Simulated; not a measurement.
Problem. The mean radii <r> (bohr) of the occupied orbitals of an atom or ion are listed with their occupations. Method: scalar-relativistic Kohn-Sham, XLYP, spin-polarised, spherical densities, finite nucleus; Fermi nuclear charge, rms radius of each element as measured or else 0.836 A^(1/3) + 0.57 fm; computed with a radial shooting solver on a logarithmic mesh with Libxc functionals.

| orbital | occ. | <r> |
|---|---|---|
| 1s down | 1 | 0.01200 |
| 1s up | 1 | 0.01200 |
| 2s up | 1 | 0.05032 |
| 2s down | 1 | 0.05032 |
| 2p up | 3 | 0.04811 |
| 2p down | 3 | 0.04811 |
| 3s up | 1 | 0.1301 |
| 3s down | 1 | 0.1301 |
| 3p up | 3 | 0.1364 |
| 3p down | 3 | 0.1364 |
| 3d up | 5 | 0.1246 |
| 3d down | 5 | 0.1246 |
| 4s up | 1 | 0.2794 |
| 4s down | 1 | 0.2794 |
| 4p up | 3 | 0.3047 |
| 4p down | 3 | 0.3047 |
| 4d up | 5 | 0.3149 |
| 4d down | 5 | 0.3149 |
| 4f up | 7 | 0.3046 |
| 4f down | 7 | 0.3046 |
| 5s up | 1 | 0.5667 |
| 5s down | 1 | 0.5659 |
| 5p up | 3 | 0.6426 |
| 5p down | 3 | 0.6417 |
| 5d up | 5 | 0.7400 |
| 5d down | 5 | 0.7393 |
| 6s up | 1 | 1.220 |
| 6s down | 1 | 1.227 |
| 6p up | 3 | 1.502 |
| 6p down | 3 | 1.516 |
| 5f up | 7 | 1.019 |
| 5f down | 3 | 1.031 |

Name the element and its charge. Open shells, if any, are filled with parallel spins first.

Solution. Z = 100, fermium, charge +4: Fm4+ in [Rn] 5f10. The 1s radius gives Z: for a bare nucleus <r> = (2 gamma + 1)/(2Z) with gamma = sqrt(1 - (Z/c)^2), 0.01184 bohr for Z = 100, and screening makes it slightly larger (0.01200 here). The occupations add up to 96, and the charge is Z minus that.

Timing: the run behind this took 0.41 s of wall time on one thread (processor not recorded).
